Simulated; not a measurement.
Species: the lithium ion Li2+. Configuration: 2s1 (not the ground configuration).

Calculated with a radial shooting solver on a logarithmic mesh with Libxc functionals: non-relativistic Kohn-Sham, PBE, spin-polarised, spherical densities, point nucleus; open shells are filled with parallel spins first.

Energy parts (eV):
part                   energy
total                 -31.310
kinetic                31.169
electron-nucleus      -61.780
Hartree                 6.265
exchange-correlation   -6.965

Orbitals (lengths in bohr, moments of r in powers of bohr; r(max) is where P^2 peaks; r(90%) holds 90 % of the orbital's charge):
orbital  occ.  eigenvalue (eV)  r(90%)  r(max)
1s up       0        -121.0154   0.855  0.3181
2s up       1         -26.9851    2.97   1.709
2p up       0         -25.7573    2.71   1.409

The highest occupied level is 2s up at -26.985 eV. The configuration is held as typed, so some empty levels lie below it. The electron density at the nucleus is 1.11 e/bohr^3. The density falls to 0.001 e/bohr^3 at r = 3.17 bohr.

Run time: the run behind this took 0.03 s on one thread (processor not recorded).
